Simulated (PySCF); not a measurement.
**RaP: energy against distance**

Set-up: Ra cc-pVTZ-X2C, P cc-pVTZ-DK; spin-free X2C with a Gaussian nucleus (PySCF 2.14). Energies in eV from Ra + P in their ground configurations at the same level. State: ²Π (doublet), unpaired electrons π ↑.

All columns are PBE0. A positive dipole means Ra(−)P(+).

```tsv
R (Å)	E (eV)	μ (D)	Mulliken charge on Ra (basis-dependent)	HOMO (eV)	LUMO (eV)	Mayer bond order	⟨S²⟩
2.443	-0.520	-6.78	0.44	-3.81	-2.29	2.22	0.78
2.557	-1.007	-7.49	0.49	-3.90	-2.11	2.15	0.80
2.671	-1.269	-7.98	0.52	-3.96	-1.97	2.07	0.83
2.756	-1.358	-8.18	0.53	-3.99	-1.96	2.01	0.87
2.841	-1.381	-8.24	0.53	-3.97	-2.02	1.92	0.94
2.926	-1.356	-8.20	0.53	-3.94	-2.07	1.82	1.03
3.040	-1.271	-8.10	0.51	-3.92	-2.14	1.66	1.15
3.182	-1.117	-8.06	0.50	-3.88	-2.23	1.46	1.28
3.352	-0.896	-8.25	0.49	-3.80	-2.33	1.28	1.40
3.580	-0.581	-8.81	0.48	-3.65	-2.48	1.11	1.49
```

A fit through these points gives, at Re = 2.834 Å, μ = -8.24 D and dμ/dR = -0.0793 D/Å; the reduced mass is 27.24 u.

Question: How strong is the fundamental in the double-harmonic approximation, I = 42.26·(dμ/dR)²/μred km/mol?

Answer: I = 42.26·(-0.0793)²/27.24 = 0.00976 km/mol at PBE0.

⟨S²⟩ is raised (RaP 0.94), so spin contamination touches these numbers. ⟨S²⟩ of the unrestricted solution departs from its pure value on part of the curve, where spin states mix. These are scalar-relativistic numbers at best; spin–orbit coupling would shift them, the dissociation energy most. The state was picked by a PBE0 search and need not be the measured ground state.
